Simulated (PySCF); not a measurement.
How methods differ on the ionisation energy of Np⁶⁵⁺

Np⁶⁵⁺ [Ar] 3d10 (1S) → Np⁶⁶⁺ [Ar] 3d9 (2D), as a difference of total energies. Calculation: PySCF 2.14, in an uncontracted even-tempered set (17 s from 20 bohr⁻², ratio 2.5; 13 p from 26 bohr⁻², ratio 2.5; 7 d from 26 bohr⁻², ratio 2.5; 4 f from 100 bohr⁻², ratio 2.7; 3 g from 150 bohr⁻², ratio 2.7); the spin-free X2C one-electron Hamiltonian (Gaussian nucleus). Correlated levels: outer shells: [Ne] frozen; virtual orbitals above 40 to 60 times the deepest correlated orbital energy dropped. The calculations carry no spin-orbit coupling.

| method | ionisation energy (eV) |
| --- | --- |
| UHF | 7693.1 |
| LDA | 7688.0 |
| PBE | 7687.3 |
| PBE0 | 7689.4 |
| r2SCAN | 7690.3 |
| B2PLYP | 7691.2 |
| r2SCAN0 | 7691.6 |
| MP2 (outer shells) | 7694.8 |
| SCS-MP2 (outer shells) | 7694.5 |

A first-order spin-orbit estimate (lowest level to lowest level, LS coupling) adds -79.207 eV.

Breit and QED terms and the two-electron picture change are absent.

For comparison: 7610 ± 30 eV (theoretical estimate listed by NIST; NIST Atomic Spectra Database, ionization energies).
